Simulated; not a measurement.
Results of a calculation; reference values are marked as such.
Species: Ce4+. Configuration: [Xe].

Code: a radial shooting solver on a logarithmic mesh with Libxc functionals. Model: Dirac Kohn-Sham, PBE, spin-unpolarised, spherical densities, point nucleus.

Energy parts (eV):
| part | energy |
|---|---|
| total | -241159.92 |
| kinetic | 258767.78 |
| electron-nucleus | -585074.92 |
| Hartree | 90824.13 |
| exchange-correlation | -5676.91 |

Orbitals (lengths in bohr, moments of r in powers of bohr; <r^-3> diverges for s and p1/2; r(90%) holds 90 % of the orbital's charge):
orbital	occ.	eigenvalue (eV)	<r^-3>	r(90%)	small-component weight
1s1/2	2	-40279.78	-	0.0443	4.61e-02
2s1/2	2	-6484.325	-	0.163	1.00e-02
2p1/2	2	-6124.103	-	0.145	1.00e-02
2p3/2	4	-5677.567	7086	0.153	9.44e-03
3s1/2	2	-1432.539	-	0.409	3.07e-03
3p1/2	2	-1280.109	-	0.403	3.01e-03
3p3/2	4	-1192.371	1430	0.420	2.84e-03
3d3/2	4	-926.0096	234.3	0.394	2.72e-03
3d5/2	6	-907.1792	213.1	0.399	2.67e-03
4s1/2	2	-325.2112	-	0.912	9.53e-04
4p1/2	2	-268.4658	-	0.949	8.87e-04
4p3/2	4	-249.4191	311.7	0.988	8.34e-04
4d3/2	4	-156.1281	42.79	1.10	6.93e-04
4d5/2	6	-152.7554	38.58	1.11	6.79e-04
5s1/2	2	-78.8032	-	2.08	2.31e-04
5p1/2	2	-62.2822	-	2.30	1.94e-04
5p3/2	4	-59.0498	52.90	2.38	1.81e-04

The highest occupied level is 5p3/2 at -59.050 eV. Summed over all electrons, <r^2> = 34.74 bohr^2, which gives a Langevin (diamagnetic) susceptibility term of -27.5 x 10^-6 cm^3/mol. For comparison, the ionisation energy in NIST's Atomic Spectra Database is 65.6 eV (semi-empirical). In exact Kohn-Sham theory the highest level is minus the ionisation energy, but local and semilocal functionals leave it too shallow, through self-interaction and a potential that decays too fast; potentials with the right tail come closer.

The calculation behind this needed 0.18 s (wall time) on one thread (processor not recorded).
